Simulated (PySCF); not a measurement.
Steps of a relaxation of [Au(HCN)2]+

[Au(HCN)2]+ (singlet). PySCF 2.14.0, RKS TPSS, Au def2-SVP with ECP60, N def2-SVP, C def2-SVP, H def2-SVP; non-relativistic Hamiltonian with scalar-relativistic core potentials where named; density fitting; no spin-orbit coupling. Origin of the start: template. Columns: position (Å) and force (eV/Å). Energies are counted from the last step; some of the 5 steps are shown. Forces carry noise of the integration grid, about 0.01 to 0.03 eV/Å.

Run from Python with OMP_NUM_THREADS=2. Where DIIS fails, smearing, a level shift and second-order steps follow.
It took 15 s on 2 threads of Arm Neoverse V2, on a shared host, from the converged density of the start.

```xyz
7
step 0  E = 0.074 eV
Au    0.0000    0.0000    0.0000     0.00    0.00    0.00
N     0.0000    0.0000    2.0400     0.00    0.00   -0.32
C     0.0000    0.0000    3.2000     0.00    0.00   -1.24
H     0.0000    0.0000    4.2700     0.00    0.00    0.69
N     0.0000    0.0000   -2.0400     0.00    0.00    0.32
C     0.0000    0.0000   -3.2000     0.00    0.00    1.24
H     0.0000    0.0000   -4.2700     0.00    0.00   -0.69
```

```xyz
7
step 1  E = 0.013 eV
Au    0.0000    0.0000    0.0000     0.00    0.00    0.00
N     0.0000    0.0000    2.0030     0.00    0.00   -0.79
C     0.0000    0.0000    3.1560     0.00    0.00    0.49
H     0.0000    0.0000    4.2461     0.00    0.00   -0.10
N     0.0000    0.0000   -2.0030     0.00    0.00    0.79
C     0.0000    0.0000   -3.1560     0.00    0.00   -0.49
H     0.0000    0.0000   -4.2461     0.00    0.00    0.10
```

```xyz
7
step 3  E = 0.000 eV
Au    0.0000    0.0000    0.0000     0.00    0.00    0.00
N     0.0000    0.0000    1.9753     0.00    0.00   -0.08
C     0.0000    0.0000    3.1309     0.00    0.00    0.10
H     0.0000    0.0000    4.2185     0.00    0.00   -0.01
N     0.0000    0.0000   -1.9753     0.00    0.00    0.08
C     0.0000    0.0000   -3.1309     0.00    0.00   -0.10
H     0.0000    0.0000   -4.2185     0.00    0.00    0.01
```

Task: Where does the relaxation end?

Result: It converges at step 4 in D∞h:
```xyz
7
step 4  E = 0
Au    0.0000    0.0000    0.0000
N     0.0000    0.0000    1.9769
C     0.0000    0.0000    3.1332
H     0.0000    0.0000    4.2207
N     0.0000    0.0000   -1.9769
C     0.0000    0.0000   -3.1332
H     0.0000    0.0000   -4.2207
```

Task: How did the contacts change?

Result: 
| contact | start (Å) | end (Å) |
| --- | --- | --- |
| Au1–N2 (HCN) | 2.040 | 1.977 |
| Au1–N5 (HCN) | 2.040 | 1.977 |


No frequency check is given that shows the relaxed geometry to be a minimum. No other spin state of this charge was computed.
